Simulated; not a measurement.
**Abstraction of Br: C2H5BrMg + C2H5Si → C2H5Mg + C2H5BrSi**

Species: C2H5BrMg `C[CH2][Mg][Br]`, singlet; C2H5Si `C=C[SiH2]`, doublet; C2H5Mg `C[CH2][Mg]`, doublet; C2H5BrSi `C=C[SiH2]Br`, singlet. A radical takes Br: the energy is the difference in strength between the Mg–Br bond broken and the Si–Br bond made.

Shapes, held fixed at every level: PBE0-D4/def2-TZVP. Flexible molecules stand in one conformer, not always the lowest. Programs: an electronic-structure code. The zero-point and thermal change to 298 K, harmonic and unscaled (PBE0-D4/def2-TZVP), is +3.0 kJ/mol.

(1) Estimate ΔH(298 K) of this reaction.

## Answers

(1) B2PLYP/def2-TZVPP gives ΔH(298 K) = +29.8 kJ/mol; the levels span +23.6 to +52.0. The median of the levels is +29.8. No measured value is set beside it here. Spin contamination: C2H5Si (⟨S²⟩ up to 0.90). Open shells run unrestricted. Relativity is left out for Br. Outer-core shells of Br, Mg are correlated, in sets that cover them unevenly. Core time is wall time times threads, on shared x86 and Arm servers, and rough.

```csv
level,kind,ΔH(298 K) (kJ/mol),core time (sum over the molecules)
HF/def2-SVP,Hartree–Fock,+52.0,–
HF/def2-TZVPP,Hartree–Fock,+41.9,–
B3LYP-D4/def2-TZVPP,global hybrid,+23.6,58 s
r2SCAN0-D4/def2-TZVPP,global hybrid,+34.5,69 s
wB97M-V/def2-TZVPP,range-separated hybrid,+26.7,2.5 min
wB97X-V/def2-TZVPP,range-separated hybrid,+28.6,1.8 min
B2PLYP/def2-TZVPP,double hybrid,+29.8,69 s
```

Time and hardware: 32 timed runs behind this (inputs of 8 to 9 atoms) took 2.6 s to 2 min of wall time each (median 6.5 s), on 2 to 4 threads of Intel Xeon Platinum 8175M or Intel Xeon at 2.6 GHz (where recorded). Of these: B3LYP-D4/def2-TZVPP single point (4 runs), 2.6 to 5.5 s each; PBE0-D4/def2-TZVP vibrational analysis (4 runs), 60 s to 1.7 min each. This isn't a like-for-like benchmark. Some hosts were shared with other jobs. The program was a development build.
